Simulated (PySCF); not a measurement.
Species: CH10OSi3.
Cartesian coordinates in Å at the PBE0-D3(BJ)/def2-SVP level; atoms count from 1:
```xyz
15
CH10OSi3 angstrom
C     -2.6600   -0.0507   -0.5163
Si    -1.3832    0.3630    0.7829
O     -0.0858   -0.6745    0.6768
Si     1.1942   -1.1211   -0.2826
Si     2.7487    0.6342   -0.4114
H     -3.5396    0.6051   -0.4170
H     -2.2530    0.0763   -1.5314
H     -2.9968   -1.0936   -0.4090
H     -1.9570    0.2173    2.1517
H     -0.9005    1.7696    0.6071
H      0.7178   -1.4731   -1.6600
H      1.8266   -2.3348    0.3136
H      3.2303    1.0027    0.9558
H      3.9232    0.2234   -1.2436
H      2.1211    1.8411   -1.0348
```

The calculation used TDDFT PBE0/def2-SVPD, vertical, gas phase, core orbitals frozen in the response in PySCF.

Orbital energies (eV): HOMO-3 -9.45, HOMO-2 -9.07, HOMO-1 -8.58, HOMO -7.80, LUMO -0.37, LUMO+1 0.35, LUMO+2 0.43.

Computed singlets:

| state | E (eV) | f |
| --- | --- | --- |
| S1 | 6.13 | 0.0089 |
| S2 | 6.90 | 0.0024 |
| S3 | 7.04 | 0.023 |
| S4 | 7.10 | 0.0089 |
| S5 | 7.43 | 0.255 |
| S6 | 7.47 | 0.040 |

Problem. Assign a leading configuration to S1, S2, S3 and S4 and set E beside the orbital difference Δε.

Solution. 

```tsv
state	leading configuration	weight	Δε (eV)	E (eV)	E − Δε (eV)	f	other configurations
S1	HOMO→LUMO	0.98	7.43	6.13	-1.30	0.0089	–
S2	HOMO-1→LUMO	0.95	8.21	6.90	-1.31	0.0024	–
S3	HOMO→LUMO+1	0.72	8.16	7.04	-1.12	0.023	H→L+2 (23%)
S4	HOMO→LUMO+2	0.69	8.23	7.10	-1.14	0.0089	H→L+1 (23%)
```

E − Δε runs from -1.31 to -1.12 eV. By orbital difference alone the order would be S1, S3, S2, S4.

H and L stand for HOMO and LUMO. The other states: S5 7.43 eV, f 0.255, H→L+3 (86%); S6 7.47 eV, f 0.040, H-2→L (47%), H→L+4 (38%).

Summed over the main configurations (up to three a state, each over 8%) of all 6 singlets, the electron leaves HOMO with weight 4.09, HOMO-1 with weight 0.95 and HOMO-2 with weight 0.47.

On one thread, Arm Neoverse N1 (aarch64) (shared host), this took 41 s wall and 0.76 GiB of memory at its peak.

One conformer stands for the species.
